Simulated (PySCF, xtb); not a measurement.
C3H5B, SMILES C#CBC.

GFN2-xTB (xtb 6.7.1) at its own geometry gives an orbital gap of 3.66 eV and a dipole moment of 0.49 D.

Geometry optimised at PBE-D3(BJ)/def2-SVP.

**Question.** What does r2SCAN/def2-TZVPD run with PySCF give? (Estimate from the structure and the level; the computed values follow.)

**Answer.** gap 4.23 eV (levels -6.85 and -2.62 eV), dipole 0.64 D.
